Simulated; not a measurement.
(HBe-mu-Me)2 (C₂H₈Be₂). Charge 0, multiplicity 1. Geometry PBE0-D4/def2-TZVP, basis def2-TZVP.

```xyz
12

Be    0.311   -0.939    0.268
Be   -0.436    0.896    0.241
C    -1.304   -0.538   -0.483
C     1.358    0.557    0.264
H     0.684   -2.153    0.721
H    -1.022    2.036    0.657
H    -0.999   -1.364   -1.145
H    -2.178   -0.887    0.067
H    -1.656    0.248   -1.169
H     2.016   -0.123   -0.299
H     1.867    0.779    1.202
H     1.359    1.489   -0.324
```

| run | HOMO (eV) | LUMO (eV) |
| --- | --- | --- |
| A | -6.93 | -1.24 |
| B | -6.63 | -1.65 |
| C | -6.61 | -1.53 |
| D | -8.15 | -0.55 |
| E | -7.96 | -0.79 |
| F | -7.55 | -1.16 |

HSE06 is defined as in plane-wave codes, on full-range PBE exchange. Another isomer (singlet) lies 0.34 eV lower at PBE0-D4/def2-TZVP; other spin states weren't run for this one.

Question: The runs used HSE06, PBE, PBE0, r2SCAN, r2SCAN0, revPBE. Estimate which is which.

Answer: A r2SCAN (0 % exact exchange); B PBE (0 % exact exchange); C revPBE (0 % exact exchange); D r2SCAN0 (25 % exact exchange); E PBE0 (25 % exact exchange); F HSE06 (range-separated). Exact exchange lowers occupied and raises empty levels; among semilocal functionals meta-GGAs tend to open the gap a little, and such runs are hard to tell apart. The gap grows from 4.97 eV (PBE) to 7.60 eV (r2SCAN0).

Run times: 6 timed runs behind this (inputs of 12 atoms) took 1.1 to 1.6 s of wall time each (median 1.3 s), on 2 threads of Intel Xeon 6975P-C. Among them: PBE0-D4/def2-TZVP single point, 1.3 s. Launch command: `dft run in.yaml --threads 2 --pin off --events-out ev --progress --plain --max-ram 4352MiB`. The hosts were shared, and the program was a development build.
